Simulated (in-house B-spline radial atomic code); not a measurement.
What moves the levels of neutral nobelium ([Rn] 5f14 7s2)? Computed with an all-electron radial atomic-structure program (B-spline basis): Dirac-Hartree-Fock, average of configuration, Fermi nucleus of rms radius 5.89892 fm.

Baseline run (computed): total energy -36740.7990 hartree, 1s1/2 at -5526.69 hartree, 7s1/2 at -5.6962 eV with <r> = 4.03 bohr.

Scaling the speed of light c (a factor of 100 is close to the non-relativistic limit):

| c/c0 | ΔE (hartree) | 7s1/2 level (eV) | 7s1/2 <r> (bohr) |
| --- | --- | --- | --- |
| 0.9 | -1490 | -6.31196 | 3.706 |
| 0.98 | -237.01 | -5.7834 | 3.978 |
| 1.02 | 214.99 | -5.62018 | 4.077 |
| 1.5 | 2513.8 | -4.95572 | 4.567 |
| 100 | 3953 | -4.63919 | 4.865 |

Changing the nucleus:

```json
{"nucleus": "Gaussian nucleus of rms radius 5.89892 fm", "ΔE (eV)": "-15"}
{"nucleus": "uniform spherical nucleus of rms radius 5.89892 fm", "ΔE (eV)": "2.93"}
{"nucleus": "Gaussian nucleus of rms radius 0.01 fm", "ΔE (eV)": "-1420"}
{"nucleus": "Fermi nucleus of rms radius 5.7809 fm", "ΔE (eV)": "-37"}
{"nucleus": "Fermi nucleus of rms radius 6.0169 fm", "ΔE (eV)": "37.2"}
```

A larger nucleus binds the electrons less, roughly as the density at the nucleus times the change of the nuclear <r²>. At equal rms radius the shape enters only through higher moments. A radius of 0.01 fm is nearly a point.

Q: The nuclear charge is raised by 0.1. What does the Hellmann-Feynman theorem predict for the energy, and what is found?

A: dE/dZ ≈ -Σ<1/r>, which is -957.621 at the start and -959.477 at the end; their mean times 0.1 is -95.855 hartree, and the two runs differ by -95.819 hartree. The gap comes from the finite nucleus, inside which the potential is weaker than 1/r.

Run times: 12 timed runs behind this took 1 to 3.5 s of wall time each (median 2 s), on one thread (processor not recorded).
